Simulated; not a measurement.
Reactions of CH₇NSiZn (`C[SiH2][NH][ZnH]`).

Computed with an electronic-structure code on PBE0-D4/def2-TZVP structures; ΔE is electronic, products minus reactants. CBS: MP2 limit from def2 TZ/QZ plus the TZ coupled-cluster correction, frozen cores. This one scheme is used for every species. DFT in def2-TZVPP. Scalar relativity is left out up to krypton. Each species was taken in one conformer, which may not be the lowest.

```csv
reaction,CCSD(T)/CBS(def2) (kJ/mol)
`C[SiH2][NH][ZnH]` + CH₃SH → `S[CH2][ZnH]` + `C[SiH2]N`,61
`C[SiH2][NH][ZnH]` + `BS` → `B[S][ZnH]` + `C[SiH2]N`,-53
`C[SiH2][NH][ZnH]` + `[CH3][Al]([F])[F]` → `C[SiH2][Al]([F])[F]` + `C[NH][ZnH]`,?
`C[SiH2][NH][ZnH]` + CH₃NH₂ → `C[NH][ZnH]` + `C[SiH2]N`,29
`C[SiH2][NH][ZnH]` + `[AlH2][O][SiH3]` → `C[SiH2][AlH][O][SiH3]` + `[NH2][ZnH]`,67
`C[SiH2][NH][ZnH]` + `CCO` → `CCO[SiH2]C` + `[NH2][ZnH]`,?
`C[SiH2][NH][ZnH]` + `FC[SiH3]` → `FC[SiH2][ZnH]` + `C[SiH2]N`,?
`C[SiH2][NH][ZnH]` + `S[SiH2]Cl` → `C[SiH2]S[SiH2]Cl` + `[NH2][ZnH]`,1
`C[SiH2][NH][ZnH]` + `C[Si](O)(F)F` → `O[SiH2][NH][ZnH]` + `C[Si](C)(F)F`,0
`C[SiH2][NH][ZnH]` + `CF` → `F[CH2][ZnH]` + `C[SiH2]N`,82
```

Question: Fill in the missing values. (Best estimate.)

Answer: The calculation gave: `C[SiH2][NH][ZnH]` + `[CH3][Al]([F])[F]` → `C[SiH2][Al]([F])[F]` + `C[NH][ZnH]`: +162.1 kJ/mol; `C[SiH2][NH][ZnH]` + `CCO` → `CCO[SiH2]C` + `[NH2][ZnH]`: -26.6 kJ/mol; `C[SiH2][NH][ZnH]` + `FC[SiH3]` → `FC[SiH2][ZnH]` + `C[SiH2]N`: +22.0 kJ/mol.

Largest T1 diagnostic: 0.017, for `B[S][ZnH]`.

Wall times of runs on species here (5 to 15 atoms): PBE0-D4/def2-TZVPP single point (24 runs), 0.35 to 6.5 s each on 2 to 4 threads, plus one NVIDIA H100 GPU for one of the runs; PBE0-D4/def2-TZVP vibrational analysis (19 runs), 7.5 s to 2.6 min each on 2 to 4 threads. They ran on various AMD EPYC, Arm Neoverse and Intel Xeon processors (where recorded). Some hosts and some GPUs were shared with other jobs. The program was a development build.
